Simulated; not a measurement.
Results of a calculation; reference values are marked as such.
Task: Valence configurations of the lawrencium ion Lr2+ (all share [Rn]). Code: a radial shooting solver on a logarithmic mesh with Libxc functionals. Model: Dirac Kohn-Sham, PBE, spin-unpolarised, spherical densities, finite nucleus; open shells are shared between the two j in proportion to 2j + 1; Fermi nuclear charge, rms radius 5.95 fm (estimated from 0.836 A^(1/3) + 0.57 fm). Order these by energy: 5f14 6d1; 5f14 7p1; 5f12 7s1 7p2; 5f13 6d0.5 7s1.5; 5f14 7s0.5 7p0.5; 5f13 7s1 7p1; 5f12 6d2 7s1; 5f14 7s1; 5f14 6d0.5 7s0.5; 5f11 6d3 7s1.

Result: From the lowest, in eV above it: 5f14 7s1 0.000; 5f14 6d0.5 7s0.5 1.381; 5f14 6d1 2.825; 5f14 7s0.5 7p0.5 3.210; 5f14 7p1 6.453; 5f13 6d0.5 7s1.5 13.201; 5f13 7s1 7p1 19.436; 5f12 6d2 7s1 32.158; 5f12 7s1 7p2 45.953; 5f11 6d3 7s1 54.003. NIST lists [Rn] 5f14 7s1 as the ground configuration; this level of theory agrees among the configurations tried. The energies are those of spherical spin-averaged densities, not of single terms.

Run times: 10 timed runs behind this needed 0.15 to 0.17 s of wall time each (median 0.16 s), on one thread (processor not recorded).
